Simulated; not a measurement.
The numbers below are computed, except where a source is named.
Am24+, 71 electrons, occupied as [Xe] 4f14 5d3.

Code: a radial shooting solver on a logarithmic mesh with Libxc functionals. Model: scalar-relativistic Kohn-Sham, PBE, spin-polarised, spherical densities, point nucleus; open shells are filled with parallel spins first (spin-orbit coupling, left out, can overturn this in heavy ions).

Energy parts (eV):
total: -821088.33
kinetic: 982474.86
electron-nucleus: -2051119.55
Hartree: 260537.48
exchange-correlation: -12981.12

Orbitals (lengths in bohr, moments of r in powers of bohr; <r^-3> diverges for s and p1/2):
orbital  occ.  eigenvalue (eV)  <r^-3>       <r^4>
1s up       1        -126261.0       -   1.639e-07
1s down     1        -126261.0       -   1.639e-07
2s up       1        -24385.11       -  0.00002209
2s down     1        -24384.20       -  0.00002209
2p up       3        -20107.24   54580  0.00002088
2p down     3        -20106.44   54580  0.00002088
3s up       1        -6657.008       -   0.0007766
3s down     1        -6656.610       -   0.0007764
3p up       3        -5479.207   13430   0.0009517
3p down     3        -5478.773   13430   0.0009515
3d up       5        -4515.198    1447   0.0007365
3d down     5        -4514.497    1447   0.0007365
4s up       1        -2150.443       -     0.01521
4s down     1        -2149.610       -     0.01521
4p up       3        -1764.549    3631     0.02135
4p down     3        -1763.767    3630     0.02131
4d up       5        -1396.663   360.9     0.02608
4d down     5        -1395.718   360.9     0.02599
4f up       7        -1014.500   82.73     0.02693
4f down     7        -1013.487   82.84     0.02672
5s up       1        -896.5448       -      0.2204
5s down     1        -892.0562       -      0.2190
5p up       3        -764.9247    1041      0.3242
5p down     3        -759.7827    1048      0.3235
5d up       3        -628.1106   98.45      0.4767
5d down     0        -622.7821   98.72      0.4787
6s up       0        -488.5661       -       1.928
6s down     0        -485.4125       -       1.943
6p up       0        -432.1820   423.8       2.745
6p down     0        -429.3865   421.6       2.763

The highest occupied level is 5d up at -628.11 eV. Summed over all electrons, <r^2> = 9.891 bohr^2, which gives a Langevin (diamagnetic) susceptibility term of -7.83 x 10^-6 cm^3/mol. Spin moment in Bohr magnetons: 3. For comparison, the ionisation energy in NIST's Atomic Spectra Database is 646 eV (theoretical). In exact Kohn-Sham theory the highest level is minus the ionisation energy; the functional's error, spin-orbit coupling or QED terms that a run lacks, the filling of open shells and the uncertainty of a tabulated value can all part the two. The density falls to 0.001 e/bohr^3 at r = 1.61 bohr.

Time and hardware: the calculation behind this took 0.29 s on one thread (processor not recorded).
